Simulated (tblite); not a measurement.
Record of a relaxation.

Species: C₅H₁₄BNS.
Bonds: C1–C2 (double), C2–N3, N3–C4, N3–C5, N3–B6, B6–S7, S7–C8. Hydrogens: H9, H10 on C1; H11 on C2; H12, H13, H14 on C4; H15, H16, H17 on C5; H18, H19 on B6; H20, H21, H22 on C8.
Bond orders are those of one Lewis drawing.

Computed with GFN2-xTB (tblite), gas phase: L-BFGS steps from a force-field or distance-geometry start until the largest atomic force falls under 0.01 eV/Å. 9 of its 202 geometries are shown.

Step 0: E = -685.7188 eV, largest atomic force 3.099 eV/Å
```
atom  x, y, z in Å  |  force x, y, z in eV/Å
C1     -1.368    0.858    1.875   -0.377  -0.681   1.485
C2     -1.074   -0.247    1.214   -0.445   0.194   1.038
N3     -0.751   -0.188   -0.165   -0.551  -0.274  -0.082
C4     -1.883   -0.698   -0.947   -1.056  -0.197   0.230
C5     -0.418    1.149   -0.542   -0.781   1.861  -1.786
B6      0.479   -1.050   -0.342    2.069  -2.179   0.759
S7      1.824   -0.264   -1.401    0.962  -0.133  -0.476
C8      3.242    0.063   -0.274   -0.671   0.162   0.823
H9     -1.598    0.743    2.941    0.097   0.346  -0.527
H10    -1.421    1.839    1.450   -0.016   0.021   0.240
H11    -1.046   -1.232    1.718   -0.097   0.721  -0.668
H12    -2.657   -1.135   -0.241    0.697   0.609  -0.864
H13    -1.570   -1.514   -1.615   -0.145   0.586   0.112
H14    -2.281    0.168   -1.498   -0.307  -0.726   0.009
H15     0.035    1.159   -1.577   -0.533  -0.018   1.040
H16     0.291    1.640    0.129   -0.076  -0.337  -0.125
H17    -1.369    1.732   -0.587    0.639   0.099   0.043
H18     0.943   -1.288    0.744    0.288   0.300  -0.055
H19     0.174   -2.105   -0.785   -0.021  -0.161  -0.332
H20     2.890   -0.082    0.768    0.203  -0.010  -0.605
H21     3.510    1.126   -0.383    0.221  -0.654  -0.171
H22     4.038   -0.656   -0.481   -0.099   0.471  -0.086
```

Step 25: E = -686.5609 eV, largest atomic force 0.316 eV/Å
```
atom  x, y, z in Å  |  force x, y, z in eV/Å
C1     -1.367    0.817    2.056   -0.148   0.033  -0.032
C2     -1.217   -0.161    1.184    0.271  -0.002   0.133
N3     -0.758   -0.127   -0.173   -0.288   0.124   0.037
C4     -1.849   -0.668   -0.998   -0.072  -0.074  -0.105
C5     -0.423    1.202   -0.677   -0.015   0.049   0.053
B6      0.570   -1.176   -0.173    0.125  -0.192   0.045
S7      1.914   -0.616   -1.380    0.065   0.205   0.115
C8      3.230    0.079   -0.299   -0.048  -0.013  -0.018
H9     -1.730    0.566    3.037    0.058   0.036   0.091
H10    -1.205    1.865    1.885    0.099   0.006  -0.188
H11    -1.384   -1.181    1.502   -0.109   0.022  -0.018
H12    -2.446   -1.352   -0.395   -0.018  -0.070  -0.171
H13    -1.444   -1.210   -1.846    0.074   0.006  -0.131
H14    -2.491    0.134   -1.367   -0.064  -0.006   0.107
H15    -0.165    1.115   -1.732    0.086  -0.007   0.042
H16     0.434    1.604   -0.145    0.034   0.011   0.068
H17    -1.277    1.876   -0.575    0.021   0.043   0.059
H18     0.986   -1.171    0.941    0.033  -0.019  -0.116
H19     0.122   -2.204   -0.559    0.077  -0.031   0.172
H20     2.921    0.046    0.743   -0.018  -0.080  -0.109
H21     3.447    1.108   -0.581   -0.100  -0.081  -0.088
H22     4.121   -0.527   -0.447   -0.065   0.043   0.055
```

Step 50: E = -686.7532 eV, largest atomic force 0.100 eV/Å
```
atom  x, y, z in Å  |  force x, y, z in eV/Å
C1     -1.302    0.833    2.047   -0.029   0.010   0.013
C2     -1.331   -0.156    1.172    0.018  -0.031   0.024
N3     -0.785   -0.151   -0.149   -0.022   0.016   0.013
C4     -1.763   -0.685   -1.102    0.000   0.003  -0.015
C5     -0.376    1.185   -0.578    0.003   0.013  -0.002
B6      0.546   -1.212   -0.036   -0.029  -0.024   0.084
S7      1.814   -0.774   -1.355    0.070  -0.001  -0.072
C8      3.112    0.089   -0.398    0.019   0.032   0.013
H9     -1.713    0.697    3.031   -0.007  -0.053  -0.002
H10    -0.871    1.800    1.859   -0.027  -0.041  -0.032
H11    -1.741   -1.122    1.435   -0.044   0.044   0.018
H12    -2.089   -1.675   -0.788    0.021   0.041   0.003
H13    -1.289   -0.774   -2.079   -0.004  -0.003   0.019
H14    -2.635   -0.028   -1.171    0.042   0.011  -0.014
H15    -0.058    1.144   -1.618    0.036  -0.012   0.016
H16     0.465    1.522    0.023   -0.002   0.003   0.003
H17    -1.208    1.886   -0.473   -0.001   0.017  -0.046
H18     0.988   -1.022    1.045    0.057  -0.051   0.023
H19     0.108   -2.294   -0.224   -0.020   0.020   0.033
H20     2.832    0.117    0.649   -0.024   0.026   0.014
H21     3.235    1.095   -0.788   -0.023   0.026  -0.017
H22     4.048   -0.453   -0.502   -0.032  -0.047  -0.075
```

Step 75: E = -686.8119 eV, largest atomic force 0.094 eV/Å
```
atom  x, y, z in Å  |  force x, y, z in eV/Å
C1     -1.432    0.781    2.106    0.038  -0.044   0.006
C2     -1.435   -0.163    1.183   -0.039   0.036  -0.028
N3     -0.753   -0.147   -0.073    0.002   0.013  -0.009
C4     -1.629   -0.631   -1.145    0.015  -0.027   0.008
C5     -0.251    1.170   -0.458   -0.001   0.006   0.016
B6      0.537   -1.229    0.133    0.015  -0.068   0.019
S7      1.730   -1.019   -1.317    0.001   0.032   0.046
C8      3.002    0.106   -0.636    0.044  -0.013   0.027
H9     -1.955    0.625    3.031   -0.013  -0.005   0.010
H10    -0.897    1.709    2.021   -0.053   0.041  -0.032
H11    -1.962   -1.091    1.361    0.012  -0.001  -0.065
H12    -2.015   -1.617   -0.901   -0.010  -0.012   0.037
H13    -1.042   -0.714   -2.059    0.000  -0.001  -0.014
H14    -2.463    0.059   -1.300    0.028  -0.021  -0.009
H15     0.334    1.050   -1.370   -0.015   0.045  -0.015
H16     0.399    1.564    0.316    0.060   0.001   0.025
H17    -1.073    1.865   -0.640   -0.020   0.008   0.061
H18     1.048   -0.932    1.161    0.011   0.005  -0.043
H19     0.064   -2.313    0.098   -0.032   0.040   0.039
H20     2.852    0.225    0.431   -0.059   0.015   0.003
H21     2.958    1.070   -1.138   -0.026  -0.029  -0.003
H22     3.972   -0.347   -0.805    0.043  -0.020  -0.081
```

Step 100: E = -686.8466 eV, largest atomic force 0.043 eV/Å
```
atom  x, y, z in Å  |  force x, y, z in eV/Å
C1     -1.572    0.762    2.094   -0.023  -0.013  -0.006
C2     -1.496   -0.173    1.166   -0.008   0.021  -0.013
N3     -0.722   -0.135   -0.033    0.002   0.028   0.006
C4     -1.506   -0.615   -1.175    0.004   0.010   0.011
C5     -0.200    1.195   -0.340    0.002   0.020   0.000
B6      0.552   -1.212    0.248   -0.012  -0.007  -0.015
S7      1.684   -1.166   -1.262   -0.006  -0.004  -0.008
C8      2.956    0.060   -0.790    0.003  -0.017  -0.007
H9     -2.160    0.593    2.979    0.001  -0.002  -0.010
H10    -1.063    1.708    2.043   -0.009  -0.016  -0.008
H11    -2.016   -1.113    1.288    0.001   0.003   0.012
H12    -1.950   -1.579   -0.941   -0.013  -0.021   0.014
H13    -0.835   -0.748   -2.023    0.012  -0.001  -0.013
H14    -2.293    0.096   -1.432   -0.010   0.011   0.021
H15     0.328    1.149   -1.289    0.005  -0.007  -0.030
H16     0.504    1.502    0.429    0.019   0.004   0.038
H17    -1.008    1.926   -0.408   -0.032  -0.009  -0.011
H18     1.108   -0.820    1.216    0.001   0.006   0.025
H19     0.051   -2.278    0.343    0.012  -0.016   0.003
H20     2.925    0.216    0.283    0.019   0.000  -0.022
H21     2.781    0.993   -1.320    0.015   0.022   0.018
H22     3.922   -0.342   -1.078    0.016  -0.010  -0.006
```

Step 126: E = -686.8542 eV, largest atomic force 0.034 eV/Å
```
atom  x, y, z in Å  |  force x, y, z in eV/Å
C1     -1.671    0.779    2.071   -0.017   0.006   0.008
C2     -1.508   -0.180    1.180   -0.006   0.006  -0.006
N3     -0.721   -0.127   -0.011   -0.014  -0.004   0.000
C4     -1.510   -0.610   -1.148    0.008   0.003  -0.011
C5     -0.217    1.212   -0.309   -0.008  -0.016   0.000
B6      0.574   -1.179    0.250   -0.015  -0.018  -0.022
S7      1.674   -1.125   -1.291   -0.006  -0.011  -0.002
C8      3.034    0.007   -0.831   -0.011  -0.004   0.001
H9     -2.275    0.600    2.943    0.020   0.008   0.002
H10    -1.227    1.755    1.996   -0.004  -0.007   0.016
H11    -1.975   -1.144    1.321    0.020  -0.016   0.001
H12    -1.924   -1.591   -0.924    0.009   0.007   0.013
H13    -0.853   -0.708   -2.011    0.015  -0.001  -0.022
H14    -2.323    0.084   -1.375   -0.001   0.003   0.005
H15     0.336    1.169   -1.245    0.003   0.012  -0.010
H16     0.459    1.532    0.480    0.002   0.015   0.001
H17    -1.041    1.924   -0.404    0.006   0.004  -0.014
H18     1.141   -0.775    1.206    0.008  -0.001   0.007
H19     0.094   -2.256    0.352    0.013   0.023   0.021
H20     3.114    0.065    0.250   -0.021  -0.015   0.001
H21     2.859    0.993   -1.254   -0.013   0.015   0.019
H22     3.949   -0.404   -1.246    0.015  -0.008  -0.008
```

Step 151: E = -686.8590 eV, largest atomic force 0.054 eV/Å
```
atom  x, y, z in Å  |  force x, y, z in eV/Å
C1     -1.726    0.785    2.055    0.018   0.004   0.011
C2     -1.494   -0.181    1.186   -0.021  -0.004   0.015
N3     -0.715   -0.107   -0.010    0.000   0.007   0.023
C4     -1.502   -0.602   -1.145    0.016   0.001   0.017
C5     -0.238    1.239   -0.312    0.004   0.011   0.004
B6      0.584   -1.147    0.258   -0.006   0.023  -0.049
S7      1.662   -1.129   -1.302   -0.018   0.002   0.028
C8      3.062   -0.055   -0.835    0.007   0.022  -0.009
H9     -2.305    0.580    2.939    0.015   0.013  -0.033
H10    -1.358    1.791    1.957   -0.009  -0.027  -0.003
H11    -1.879   -1.176    1.355   -0.025   0.010   0.007
H12    -1.882   -1.597   -0.923   -0.005   0.007  -0.008
H13    -0.851   -0.670   -2.016    0.000  -0.015  -0.005
H14    -2.336    0.071   -1.354   -0.011  -0.009  -0.003
H15     0.347    1.199   -1.229    0.002  -0.006  -0.006
H16     0.399    1.597    0.493    0.018  -0.026   0.009
H17    -1.076    1.926   -0.448   -0.012   0.007  -0.013
H18     1.165   -0.716    1.195    0.020   0.001   0.006
H19     0.109   -2.221    0.402    0.009  -0.007   0.004
H20     3.264   -0.162    0.226   -0.012  -0.006  -0.046
H21     2.841    0.983   -1.079    0.004  -0.030   0.035
H22     3.918   -0.388   -1.414    0.007   0.021   0.017
```

Step 176: E = -686.8703 eV, largest atomic force 0.038 eV/Å
```
atom  x, y, z in Å  |  force x, y, z in eV/Å
C1     -1.676    0.814    2.051    0.007  -0.001  -0.002
C2     -1.500   -0.157    1.175   -0.003  -0.003  -0.001
N3     -0.731   -0.111   -0.029   -0.012  -0.012  -0.002
C4     -1.519   -0.638   -1.149   -0.004  -0.004  -0.004
C5     -0.256    1.229   -0.363   -0.017  -0.011   0.007
B6      0.579   -1.133    0.246    0.002  -0.001   0.004
S7      1.664   -1.085   -1.309    0.006  -0.003   0.007
C8      3.067   -0.054   -0.767    0.005  -0.006  -0.010
H9     -2.249    0.632    2.943   -0.002   0.003  -0.015
H10    -1.265    1.802    1.952    0.003  -0.002  -0.005
H11    -1.931   -1.133    1.348    0.006  -0.005  -0.009
H12    -1.906   -1.623   -0.899    0.009   0.017   0.004
H13    -0.868   -0.738   -2.018   -0.002   0.005   0.015
H14    -2.352    0.030   -1.384    0.013   0.000   0.017
H15     0.307    1.172   -1.294   -0.003   0.000   0.013
H16     0.404    1.587    0.425    0.001   0.011  -0.010
H17    -1.094    1.919   -0.486   -0.004   0.009  -0.006
H18     1.156   -0.694    1.182    0.004   0.009   0.010
H19     0.123   -2.215    0.394   -0.010  -0.004  -0.007
H20     3.439   -0.428    0.183   -0.014   0.011  -0.029
H21     2.761    0.986   -0.672    0.018  -0.032   0.009
H22     3.835   -0.144   -1.529   -0.002   0.020   0.015
```

Step 201: E = -686.8728 eV, largest atomic force 0.006 eV/Å
```
atom  x, y, z in Å  |  force x, y, z in eV/Å
C1     -1.703    0.829    2.036    0.000  -0.001   0.001
C2     -1.499   -0.153    1.178    0.000   0.001   0.001
N3     -0.731   -0.105   -0.026   -0.003   0.002   0.000
C4     -1.520   -0.643   -1.139   -0.002   0.000  -0.001
C5     -0.272    1.239   -0.369   -0.001   0.000   0.000
B6      0.589   -1.112    0.248   -0.001   0.000   0.002
S7      1.659   -1.066   -1.320    0.002   0.001  -0.002
C8      3.093   -0.091   -0.764    0.006   0.002  -0.001
H9     -2.278    0.650    2.927    0.000  -0.001   0.000
H10    -1.317    1.825    1.918   -0.001  -0.001  -0.001
H11    -1.903   -1.137    1.364   -0.001   0.003   0.003
H12    -1.887   -1.635   -0.886    0.004  -0.002  -0.003
H13    -0.876   -0.729   -2.014    0.000  -0.003   0.000
H14    -2.365    0.012   -1.362    0.001   0.003   0.000
H15     0.307    1.179   -1.290    0.001  -0.002   0.001
H16     0.369    1.620    0.423    0.000   0.000  -0.003
H17    -1.119    1.913   -0.516    0.001  -0.001   0.000
H18     1.171   -0.657    1.173    0.003  -0.004   0.003
H19     0.143   -2.196    0.410   -0.004   0.002   0.001
H20     3.553   -0.590    0.084   -0.003  -0.002   0.001
H21     2.784    0.913   -0.485    0.001   0.003   0.001
H22     3.792   -0.047   -1.593   -0.002   0.000  -0.003
```

Task: Summarise the path.

Result: The energy falls by 26.61 kcal/mol from step 0 to step 201; nine tenths of that is first reached at step 53. It rises by more than 0.2 meV at step 163. The largest force goes from 3.099 to 0.006 eV/Å. Among the bonds N3–B6 changes most, from 1.513 to 1.682 Å; the atoms move by 0.734 Å rms after alignment.

Task: Follow the three bonds and two angles with the largest change from start to end.

Result: 
```csv
step,E above end (kcal/mol),largest force (eV/Å),N3–B6 (Å),C4–H12 (Å),C5–H15 (Å),H18–B6–H19 (°),C1–C2–N3 (°)
0,26.61,3.099,1.513,1.135,1.131,105.2,120.2
9,10.22,0.213,1.727,1.091,1.088,115.4,125.2
17,9.03,0.231,1.754,1.092,1.088,114.1,127.8
26,6.79,0.385,1.698,1.089,1.088,115.4,129.9
35,4.13,0.241,1.709,1.089,1.090,114.9,127.4
44,3.08,0.106,1.706,1.088,1.088,115.1,126.8
52,2.67,0.122,1.709,1.089,1.088,115.5,127.0
61,2.27,0.130,1.718,1.088,1.090,114.8,127.1
70,1.62,0.113,1.707,1.088,1.093,115.6,127.8
79,1.18,0.088,1.700,1.087,1.090,115.4,127.1
87,0.89,0.085,1.694,1.088,1.089,114.8,127.4
96,0.65,0.044,1.694,1.088,1.088,115.4,127.3
105,0.57,0.030,1.691,1.088,1.089,115.6,127.1
114,0.53,0.035,1.692,1.088,1.088,115.3,127.0
122,0.45,0.033,1.692,1.087,1.088,115.4,127.2
131,0.40,0.035,1.685,1.087,1.089,115.4,127.2
140,0.36,0.020,1.685,1.087,1.089,115.4,127.4
149,0.33,0.027,1.685,1.088,1.089,115.5,127.5
157,0.28,0.034,1.687,1.087,1.089,115.3,127.3
166,0.13,0.076,1.683,1.088,1.089,115.4,127.0
175,0.06,0.050,1.684,1.088,1.089,115.3,127.4
184,0.02,0.032,1.685,1.088,1.089,115.4,127.4
192,0.01,0.022,1.682,1.087,1.089,115.5,127.3
201,0.00,0.006,1.682,1.088,1.089,115.5,127.3
```

The cost below is that of the whole relaxation. On one thread of an Intel Xeon at 2.50 GHz, shared host with 64 logical CPUs at a one-minute load of 56, this took 2.8 s of wall time.
